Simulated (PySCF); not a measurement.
**Finite-field polarisability of Al⁺ (aluminium, charge +1)**

[Ne] 3s2, closed-shell 1S. Computed with PySCF 2.14 in aug-cc-pVDZ-DK (5s4p2d, 27 functions), with scalar relativity by spin-free X2C-1e. Frozen: [Ne]. Energy changes in a uniform field (μhartree):

```tsv
axis	F (au)	HF	MP2	CCSD	CCSD(T)
x	0.0028	-102.227	-97.689	-95.420	-95.420
x	0.0056	-409.010	-390.853	-381.760	-381.760
```

**Question.** Derive α along x at CCSD(T) from the two fields.

**Answer.** With ΔE = −αF²/2 − γF⁴/24, α = −(16 ΔE(F) − ΔE(2F))/(6F²) = 24.34 bohr³.

**Question.** And the mean polarisability at each level?

**Answer.** HF 26.08, MP2 24.92, CCSD 24.34, CCSD(T) 24.34 bohr³.

A double-zeta set is small for polarisabilities.
